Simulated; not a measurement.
Reactions of `COC=S`.

Isolated molecules relaxed with PBE0-D4/def2-TZVP; ΔE leaves out vibrations. CCSD(T)/CBS is the MP2 limit (def2-TZVPP, def2-QZVPP) plus CCSD(T) − MP2 in def2-TZVPP, frozen cores. This one scheme is used for every species. Functionals use def2-TZVPP. def2 core potentials past Kr. For Ge, In outer-core shells are correlated without core-valence functions, which leaves a few kJ/mol of doubt a bond. Scalar relativity is left out up to krypton. Each species was taken in one conformer, which may not be the lowest.

```csv
reaction,CCSD(T)/CBS(def2) (kJ/mol)
`COC=S` + `[OH][AlH2]` → `[AlH2][O]C=S` + CH₃OH,19
`COC=S` + `CCN` → `CCNC=S` + CH₃OH,-51
`COC=S` + `[OH][GeH]` → `C[O][GeH]` + `OC=S`,11
`COC=S` + `[OH][In]([F])[SH]` → `C[O][In]([F])[SH]` + `OC=S`,?
```

(1) Fill in the missing values. (An estimate is asked.)

Largest T1 diagnostic: 0.018, for `[AlH2][O]C=S`.

Answers

(1) The program gave: `COC=S` + `[OH][In]([F])[SH]` → `C[O][In]([F])[SH]` + `OC=S`: +22.8 kJ/mol.

Wall times of runs on species here: PBE0-D4/def2-TZVP vibrational analysis (9 runs), 14 s to 2 min each. They ran on 2 to 4 threads of various AMD EPYC and Intel Xeon processors (where recorded). Some shared hosts; development build.
